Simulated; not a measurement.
Results of a calculation; reference values are marked as such.
Species: Cm+. Configuration: [Rn] 5f7 6d1 7s1 (not the ground configuration).

Code: a radial shooting solver on a logarithmic mesh with Libxc functionals. Model: scalar-relativistic Kohn-Sham, PBE, spin-polarised, spherical densities, point nucleus; open shells are filled with parallel spins first (spin-orbit coupling, left out, can overturn this in heavy ions).

Energy parts (eV):
part                       energy
total                  -849694.69
kinetic                1020859.74
electron-nucleus      -2169931.17
Hartree                 313259.87
exchange-correlation    -13883.13

Orbitals (lengths in bohr, moments of r in powers of bohr; r(max) is where P^2 peaks):
orbital  occ.  eigenvalue (eV)    r(max)
1s up       1        -128991.6  0.007486
1s down     1        -128991.6  0.007486
2s up       1        -24525.70   0.04511
2s down     1        -24525.66   0.04511
2p up       3        -20030.12   0.03909
2p down     3        -20030.08   0.03909
3s up       1        -6284.192    0.1281
3s down     1        -6283.363    0.1281
3p up       3        -5050.132    0.1321
3p down     3        -5049.256    0.1321
3d up       5        -4055.877    0.1082
3d down     5        -4055.186    0.1082
4s up       1        -1648.234    0.2846
4s down     1        -1647.690    0.2846
4p up       3        -1246.188    0.3065
4p down     3        -1245.739    0.3066
4d up       5        -868.1026    0.3092
4d down     5        -867.6012    0.3092
4f up       7        -476.3282    0.2663
4f down     7        -475.5263    0.2664
5s up       1        -381.2542    0.5852
5s down     1        -378.6151    0.5843
5p up       3        -254.8082    0.6531
5p down     3        -251.3638    0.6515
5d up       5        -128.7007    0.7325
5d down     5        -124.5433    0.7297
5f up       7         -14.5991    0.9187
5f down     0         -10.3221    0.9158
6s up       1         -63.8209     1.229
6s down     1         -59.6869     1.234
6p up       3         -33.4349     1.479
6p down     3         -30.1158     1.493
6d up       1          -8.5165     2.169
6d down     0          -6.3258     2.232
7s up       1         -10.4499     3.066
7s down     0          -8.5347     3.137

The highest occupied level is 6d up at -8.517 eV. The configuration is held as typed, so some empty levels lie below it. The density falls to 0.001 e/bohr^3 at r = 4.58 bohr. Summed over all electrons, <r^2> = 74.08 bohr^2, which gives a Langevin (diamagnetic) susceptibility term of -58.7 x 10^-6 cm^3/mol.

The calculation behind this needed 0.45 s of wall time on one thread (processor not recorded).
